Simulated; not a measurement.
Reactions of H$_{6}$NSbSi, SMILES `N[SiH2][SbH2]`.

Gas-phase electronic energies from the program, PBE0-D4/def2-TZVP geometries. CCSD(T)/CBS adds triple-zeta CCSD(T) − MP2 to the extrapolated MP2 energy (def2 sets, frozen cores). This one scheme is used for every species. Elements past krypton have def2 core potentials. For Sb, Sn outer-core shells are correlated without core-valence functions, which leaves a few kJ/mol of doubt a bond. One conformer a species, not always the lowest.

(1) Order these by ΔE at CCSD(T)/CBS, lowest first. (Estimate.)
A. `N[SiH2][SbH2]` + `C=[N][Al]([NH2])[OH]` → `C=N[SiH2][SbH2]` + `[NH2][Al]([NH2])[OH]`
B. `N[SiH2][SbH2]` + `[CH3][AlH2]` → `[CH3][AlH][SiH2][SbH2]` + NH₃
C. `N[SiH2][SbH2]` + H₂S → `N[SiH2]S` + stibine
D. `N[SiH2][SbH2]` + `[SiH3][NH][SnH3]` → `[SiH3][NH][SbH2]` + `N[SiH2][SnH3]`
E. `N[SiH2][SbH2]` + `N[SiH](O)Cl` → `N[SiH2]O[SiH](N)Cl` + stibine
F. `N[SiH2][SbH2]` + CH₃OH → `OC[SiH2][SbH2]` + NH₃
G. `N[SiH2][SbH2]` + H₂O → `[OH][SbH2]` + `N[SiH3]`

Largest T1 diagnostic: 0.014, for `C=N[SiH2][SbH2]`.

## Answers

(1) E (-95.9 kJ/mol), C (-32.4 kJ/mol), A (-24.4 kJ/mol), B (+3.9 kJ/mol), D (+25.5 kJ/mol), G (+42.7 kJ/mol), F (+51.1 kJ/mol).

Wall times of runs on species here: PBE0-D4/def2-TZVP vibrational analysis (16 runs), 0.8 s to 3.7 min each. They ran on 2 to 4 threads of various AMD EPYC and Arm Neoverse processors (where recorded). Some shared hosts; development build.
